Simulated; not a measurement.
Two isomers of C2H5GaO: A = `[CH2]1O[CH2][GaH]1`, B = `C[C](=O)[GaH2]`.

Gas-phase electronic energies from the program, PBE0-D4/def2-TZVP geometries. CBS: MP2 limit from def2 TZ/QZ plus the TZ coupled-cluster correction, frozen cores. DFT in def2-TZVPP. For Ga outer-core shells are correlated without core-valence functions, which leaves a few kJ/mol of doubt a bond. Scalar relativity is left out up to krypton. Close contacts that the SMILES don't draw, and that count in the energies: Ga···O 2.46 Å in `[CH2]1O[CH2][GaH]1`.

**Question.** Which isomer does CCSD(T)/CBS put lower? Give the gap. (Estimate.)

**Answer.** The program gave: B, by 94.3 kJ/mol.

**Question.** Give E(B) − E(A) in kJ/mol with MP2/def2-TZVPP, BLYP-D4, PBE0-D4, CCSD/def2-TZVPP, LDA (SPW92), HF/def2-TZVPP, CCSD(T)/def2-TZVPP. (Best estimate.)

**Answer.** The calculation gave: MP2/def2-TZVPP -92.7, BLYP-D4 -113.3, PBE0-D4 -90.0, CCSD/def2-TZVPP -98.3, LDA (SPW92) -75.6, HF/def2-TZVPP -124.8, CCSD(T)/def2-TZVPP -98.5. None reverses the order clearly.

**Question.** Does the order hold for the free energy at 298.15 K (harmonic terms from PBE0-D4)? (Best estimate.)

**Answer.** Computed: Yes: G(B) − G(A) = -112.1 kJ/mol.

Largest T1 diagnostic: 0.017.

At CCSD(T), def2-SVP lies −29.4 kJ/mol from the extrapolated value and def2-TZVPP −4.2 kJ/mol. From r2SCAN to r2SCAN0 (25 % exact exchange), in def2-TZVPP and without D4, E(B) − E(A) moves by +7.4 kJ/mol.

Wall times of runs on species here (9 atoms): BLYP-D4/def2-TZVPP single point (2 runs), 1.6 to 2.5 s each; CCSD(T)/def2-SVP single point (2 runs), 4 to 8 s each; PBE0-D4/def2-TZVP relaxation (2 runs), 39 s to 1.7 min each; PBE0-D4/def2-TZVP vibrational analysis (2 runs), 98 s to 2.6 min each. They ran on 2 threads of Arm Neoverse V2 or Intel Xeon 6975P-C. The hosts were shared with other jobs. The program was a development build.
